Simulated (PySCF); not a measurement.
B(H)2(Cl)(SH2) (BClH4S), SMILES BCl.S (of its parts, which are bonded in the computed structure), neutral, multiplicity 1. Geometry: PBE0-D3(BJ)/def2-TZVP.

TDDFT-LC-ωPBE/def2-SVPD run with PySCF puts the lowest singlet excitations at 7.08, 7.40, 7.41, 7.68, 7.82, 8.23 eV.

### Question
What are the lowest excitation roots from PySCF with ADC(2)/aug-cc-pVDZ? (Estimate from the structure and the level; the computed values follow.)

### Answer
6.65, 6.69, 6.99, 7.34, 7.50, 7.66 eV. S1 differs by -0.43 eV (second minus first; roots are paired by order, and the bases may differ).
